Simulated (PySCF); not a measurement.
## Sg⁹²⁺ (seaborgium, charge +92): Hartree-Fock from Schrödinger to Dirac-Coulomb

Occupied: 1s1/2, 2s1/2, 2p1/2, 2p3/2, 3s1/2, 3p1/2. Hartree-Fock calculated with PySCF 2.14 in an even-tempered Gaussian basis (18 s from 19 bohr⁻², ratio 2.3; 17 p from 23 bohr⁻², ratio 2.3), Gaussian nucleus throughout. NR is non-relativistic, sf-X2C the spin-free one-electron X2C Hamiltonian, X2C adds the bare one-electron spin-orbit term, X2C-SNSO screens it by Boettger's factors, DC is four-component Dirac-Coulomb, and the Gaunt term is added at first order (total energies over the DC spinors, levels after relaxing the spinors in that mean field). QED terms are absent. Levels marked empty are virtual spinors of this ion; the basis has s and p functions only, so 3d, which can lie below the n = 4 levels, is absent.

| Hamiltonian | E (hartree) | E − E(DC) (hartree) | CPU seconds |
| --- | --- | --- | --- |
| X2C | -28095.5730 | 16.2059 | 0.58 |
| X2C-SNSO | -28083.3056 | 28.4734 | 0.55 |
| DC | -28111.7789 | 0.0000 | 38 |
| DC+Gaunt | -28057.0245 | 54.7545 | 45 |

```json
{"level (eV)": "1s1/2", "X2C": "-175582.3", "X2C-SNSO": "-175592.6", "DC": "-175925.7", "DC+Gaunt": "-175071.4"}
{"level (eV)": "2s1/2", "X2C": "-42416.6", "X2C-SNSO": "-42420.0", "DC": "-42483.3", "DC+Gaunt": "-42371.5"}
{"level (eV)": "2p1/2", "X2C": "-41698.2", "X2C-SNSO": "-41518.4", "DC": "-41590.8", "DC+Gaunt": "-41406.6"}
{"level (eV)": "2p3/2", "X2C": "-33343.8", "X2C-SNSO": "-33377.9", "DC": "-33411.8", "DC+Gaunt": "-33314.7"}
{"level (eV)": "3s1/2", "X2C": "-16926.7", "X2C-SNSO": "-16927.7", "DC": "-16943.3", "DC+Gaunt": "-16914.5"}
{"level (eV)": "3p1/2", "X2C": "-16662.7", "X2C-SNSO": "-16615.7", "DC": "-16635.5", "DC+Gaunt": "-16588.0"}
{"level (eV)": "3p3/2 (empty)", "X2C": "-14189.8", "X2C-SNSO": "-14199.7", "DC": "-14207.5", "DC+Gaunt": "-14182.6"}
{"level (eV)": "4s1/2 (empty)", "X2C": "-8816.6", "X2C-SNSO": "-8816.9", "DC": "-8822.8", "DC+Gaunt": "-8811.8"}
```

```json
{"interval (eV)": "2p3/2 − 2p1/2", "X2C": "8354", "X2C-SNSO": "8140", "DC": "8179", "DC+Gaunt": "8092"}
```

Weight of the small component: 1s1/2 0.179, 2s1/2 0.0443, 2p1/2 0.0445, 2p3/2 0.0353, 3s1/2 0.0173, 3p1/2 0.0172, 3p3/2 0.0146, 4s1/2 0.00885.

Koopmans' value for the highest occupied level at DC+Gaunt: 16588.0 eV, against an ionisation energy of 16600 ± 400 eV (theoretical estimate listed by NIST; NIST Atomic Spectra Database, ionization energies); the former lacks relaxation, correlation, QED and recoil.

The whole ladder took 94 s of wall time on 1 thread of Intel(R) Xeon(R) Platinum 8488C (shared host), launched as `OMP_NUM_THREADS=1 python relrun2.py TASK.json OUT` (a driver that calls PySCF for each Hamiltonian).

Dirac-Coulomb iterations, started from the X2C spinors:

```
with_ssss True, with_gaunt False, with_breit False
light speed = 137.03599967994
init E= -27698.1129963287
cycle= 1 E= -28111.7600114983  delta_E= -414  |g|= 12.1  |ddm|= 0.359
cycle= 2 E= -28111.7789202787  delta_E= -0.0189  |g|= 0.17  |ddm|= 0.0202
cycle= 3 E= -28111.7789336415  delta_E= -1.34e-05  |g|= 0.00366  |ddm|= 0.000808
cycle= 4 E= -28111.778933649  delta_E= -7.45e-09  |g|= 2.93e-05  |ddm|= 1.59e-05
```
